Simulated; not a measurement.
Lv I, configuration [Rn] 5f14 6d10 7s2 7p4 (a chosen configuration; the ground configuration is not known). All-electron calculation, scalar-relativistic Kohn-Sham, PBEsol, spin-polarised, spherical densities, finite nucleus; open shells are filled with parallel spins first (spin-orbit coupling, left out, can overturn this in heavy ions); Fermi nuclear charge, rms radius 6.12 fm (estimated from 0.836 A^(1/3) + 0.57 fm). Program: a radial shooting solver on a logarithmic mesh with Libxc functionals.

Normalised radial functions P(r) = r R(r), r in bohr:

r	6d up	7s up
0.0007001	0.0000	0.0624
0.0009642	0.0000	0.0712
0.001328	0.0001	0.0794
0.001829	0.0002	0.0859
0.002518	0.0004	0.0886
0.003468	0.0010	0.0850
0.004776	0.0022	0.0714
0.006524	0.0048	0.0454
0.008985	0.0104	0.0037
0.01237	0.0219	-0.0495
0.01704	0.0446	-0.1005
0.02347	0.0849	-0.1220
0.03232	0.1473	-0.0814
0.0445	0.2220	0.0295
0.06129	0.2661	0.1482
0.0844	0.2006	0.1423
0.1162	-0.0262	-0.0504
0.1601	-0.2986	-0.2259
0.2204	-0.3070	-0.0672
0.3035	0.1011	0.2713
0.418	0.5011	0.1782
0.5757	0.2774	-0.3225
0.7928	-0.4497	-0.3824
1.083	-0.9461	0.2163
1.492	-0.8827	0.7843
2.054	-0.5097	0.7889
2.829	-0.1934	0.4459
3.895	-0.0460	0.1495
5.364	-0.0060	0.0272
7.387	-0.0004	0.0023
10.17	0.0000	0.0001

6d up: eigenvalue -26.443 eV, 3 radial nodes at r = 0.113, 0.285, 0.657 bohr, <r> = 1.41 bohr, 90 % of the charge inside 2.07 bohr. 7s up: eigenvalue -21.793 eV, 6 radial nodes at r = 0.00920, 0.0414, 0.109, 0.234, 0.471, 0.985 bohr, <r> = 1.97 bohr, 90 % of the charge inside 2.82 bohr.

Timing: the run behind this took 0.49 s of wall time on one thread of Arm Neoverse N1. The host was shared with other jobs, which can slow a run.
